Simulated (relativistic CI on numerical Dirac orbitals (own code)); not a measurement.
Radial Dirac CI calculation of As.

Command:

```sh
python run_levels.py task.json out
```

Input:

```
atom As  Z=33  charge=0  electrons=33
nucleus A=75  rms_radius_fm=4.0968
hamiltonian dirac-coulomb  breit=on  qed=off  c_scale=2
orbitals kli  potential=per-configuration
slater_scale 1
correlation none
mixing on
grid step=0.0125 r_max=201.2
scf mixing=0.4 start=previous max_iterations=150 tolerance=2e-08 node_fill=0.05
configurations
  [Ar] 3d10 4s2 4p3
  [Ar] 3d10 4s2 4p2 4d
  [Ar] 3d10 4s2 4p2 5s
end
```

Output:

```
SCF 1: [Ar] 3d10 4s2 4p3
 iter      energy (Ha)   residual   last orbital (Ha)
    1     -2239.688474   4.79e-01     -0.18910
    2     -2240.204986   2.24e-01     -0.26472
    3     -2240.313623   8.30e-02     -0.29667
    4     -2240.331919   6.90e-03     -0.31905
    5     -2240.332439   2.20e-03     -0.32325
    6     -2240.332606   3.73e-04     -0.32381
    7     -2240.332631   2.17e-05     -0.32344
    8     -2240.332630   1.98e-05     -0.32347
    9     -2240.332630   8.30e-07     -0.32346
   10     -2240.332630   1.22e-07     -0.32346
   11     -2240.332630   5.51e-09     -0.32346
SCF 2: [Ar] 3d10 4s2 4p2 4d
 iter      energy (Ha)   residual   last orbital (Ha)
    1     -2240.062439   8.11e-02     -0.06843
    2     -2240.078079   1.52e-02     -0.06536
    3     -2240.081450   3.90e-03     -0.06178
    4     -2240.082467   1.20e-03     -0.05838
    5     -2240.082535   4.79e-04     -0.05830
    6     -2240.082551   1.26e-04     -0.05818
    7     -2240.082550   8.29e-05     -0.05820
    8     -2240.082552   3.42e-06     -0.05819
    9     -2240.082551   4.95e-06     -0.05819
   10     -2240.082551   3.13e-07     -0.05819
   11     -2240.082551   7.38e-08     -0.05819
   12     -2240.082551   1.46e-09     -0.05819
SCF 3: [Ar] 3d10 4s2 4p2 5s
 iter      energy (Ha)   residual   last orbital (Ha)
    1     -2240.122797   7.29e-02     -0.12867
    2     -2240.136031   1.48e-02     -0.12488
    3     -2240.138663   3.95e-03     -0.11995
    4     -2240.139141   1.32e-03     -0.11522
    5     -2240.139205   2.00e-04     -0.11484
    6     -2240.139220   2.78e-05     -0.11477
    7     -2240.139223   1.90e-05     -0.11475
    8     -2240.139222   1.10e-06     -0.11476
    9     -2240.139222   6.68e-07     -0.11476
   10     -2240.139222   2.27e-08     -0.11476
   11     -2240.139222   2.03e-08     -0.11476
   12     -2240.139222   3.27e-10     -0.11476
orbital energies (Ha): 3s -7.0349  3p1/2 -5.1131  3p3/2 -5.0686  3d3/2 -1.7160  3d5/2 -1.7093  4s -0.6463  4p1/2 -0.3257  4p3/2 -0.3235
configuration averages (Ha): Dirac-Coulomb, Breit, QED
  4p3                          -2240.332630    0.260745    0.000000
  4p2 4d                       -2240.082551    0.260713    0.000000
  4p2 5s                       -2240.139222    0.260720    0.000000
levels: no., configuration, term, J, E (cm-1), weight
   1 4p3                    4S*  3/2              0.0  1.00
   2 4p3                    2D*  3/2          14145.7  1.00
   3 4p3                    2D*  5/2          14167.9  1.00
   4 4p3                    2P*  1/2          23587.1  1.00
   5 4p3                    2P*  3/2          23633.3  1.00
   6 4p2 5s                 4P   1/2          50110.3  1.00
   7 4p2 5s                 4P   3/2          50309.1  1.00
   8 4p2 5s                 4P   5/2          50638.9  1.00
   9 4p2 5s                 2P   1/2          52813.2  0.97
  10 4p2 5s                 2P   3/2          53199.9  0.96
  11 4p2 5s                 2D   3/2          61421.2  0.96
  12 4p2 5s                 2D   5/2          61430.7  0.96
  13 4p2 4d                 4F   3/2          62151.6  0.99
  14 4p2 4d                 4F   5/2          62251.7  0.98
lowest total energy -2240.136425 Ha
end: converged
```

Against the reference input this run has: speed of light × 2, QED terms off, start potential previous. The reference run ends at -2257.725745 Ha with Breit and QED terms. With a changed speed of light or nuclear radius the levels are not those of the real ion, and the QED model is not rescaled.

With so few configurations and no correlation, terms lie too far apart (by 10 to 50 % or more near neutrality), their order can be wrong, and levels of other configurations are missing.
